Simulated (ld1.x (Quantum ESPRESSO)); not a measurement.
# Building the PAW potential for Fe (LDA (PZ), scalar-relativistic).

ld1.x (Quantum ESPRESSO) 7.5 input, shortened:

```
&input
   title='Fe', zed=26., rel=1, dft='PZ', iswitch=3,
   config='[Ar] 3d5 4s0 4p0'
 /
 &inputp
   pseudotype=3, lpaw=.true., tm=.true., lloc=-1, rcloc=1.60,
   nlcc=.true., new_core_ps=.true., rcore=0.85,
   which_augfun='BESSEL', rmatch_augfun=1.10
 /
6
3S  1  0   2.00   0.00  1.05  1.25  0.0
4S  2  0   0.00   0.00  1.05  1.25  0.0
3P  2  1   6.00   0.00  1.45  1.75  0.0
4P  3  1   0.00   0.00  1.45  1.75  0.0
3D  3  2   5.00   0.00  1.10  1.15  0.0
3D  3  2   0.00  -2.65  1.10  1.15  0.0
 &test
   configts(1)='3s2 3p6 3d5 4s0 4p0'
 /
```

(1) Estimate the cutoffs (Ry, on a coarse ladder) from which the occupation-weighted sum of valence levels, in a spherical-Bessel basis at the reference potential, stays within 10 and 1 mRy of its value at 400 Ry.

(2) Does the potential have ghost states?

(3) Is the overlap operator S = 1 + Σ q|β⟩⟨β| positive definite (Bessel basis up to 400 Ry)?

(4) Which valence shell sets the plane-wave cutoff?

## Answers

(1) 80 Ry and 140 Ry.

(2) No extra level below or beside the all-electron valence levels (s, p, d, f tested).

(3) Yes: its lowest eigenvalue is 0.20 (s channel).

(4) 3d: its level needs 110 Ry to come within 1 mRy, against 40 Ry for 3s.

Its largest configuration-test error is +5.3 meV (3s2 3p6 3d6 4s2 4p0). Test run stopped at test 4 of 9 (negative rho).

The calculation behind this took 1.2 s of wall time on one thread (processor not recorded).
